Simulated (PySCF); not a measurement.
Gas-phase reaction: 2 C2HF3 + C3H4 (cyclic) → C2F6 + C5H6 (cyclopentadiene)

Energies from PySCF (xtb for GFN2), thermal terms from the rigid-rotor harmonic-oscillator model, ideal gas at 1 bar. † marks an energy on the PBE0/def2-TZVP geometry and frequencies; other levels use their own. MP2 freezes the core. 6-31G* has spherical d functions here. All species are closed-shell singlets. B3LYP is the form with VWN-RPA correlation. MP2 isn't extrapolated to the basis-set limit; its ΔH°(298 K) is -541.7 kJ in def2-SVP and -522.2 kJ in def2-TZVPP. The harmonic model lacks anharmonicity and excited electronic states, which grow with temperature; levels with a mode under 35 cm⁻¹ are left out. Internal rotation in C2F6 is treated as a harmonic vibration of one conformer, which makes the entropy rough. Warning, point group unlike the PBE0 one: C5H6 (cyclopentadiene) (GFN2-xTB).

ΔH° and ΔS° at 298 K: B3LYP/6-31G* -489 kJ, -219 J/K; BLYP/def2-TZVP† -406 kJ, -221 J/K; GFN2-xTB -365 kJ, -209 J/K; MP2/def2-TZVPP† -522 kJ, -221 J/K.

With the heat capacities included, give log10 K (1 bar) at 500, 600, 1200, 1400, 1600 K from B3LYP/6-31G*, BLYP/def2-TZVP†, GFN2-xTB, MP2/def2-TZVPP†.


```json
[
 {"T (K)": "500", "B3LYP/6-31G*": "39.6", "BLYP/def2-TZVP†": "30.9", "GFN2-xTB": "27.2", "MP2/def2-TZVPP†": "43.0"},
 {"T (K)": "600", "B3LYP/6-31G*": "31.1", "BLYP/def2-TZVP†": "23.8", "GFN2-xTB": "20.9", "MP2/def2-TZVPP†": "33.9"},
 {"T (K)": "1200", "B3LYP/6-31G*": "9.9", "BLYP/def2-TZVP†": "6.2", "GFN2-xTB": "5.1", "MP2/def2-TZVPP†": "11.3"},
 {"T (K)": "1400", "B3LYP/6-31G*": "6.9", "BLYP/def2-TZVP†": "3.8", "GFN2-xTB": "2.9", "MP2/def2-TZVPP†": "8.1"},
 {"T (K)": "1600", "B3LYP/6-31G*": "4.7", "BLYP/def2-TZVP†": "1.9", "GFN2-xTB": "1.3", "MP2/def2-TZVPP†": "5.7"}
]
```
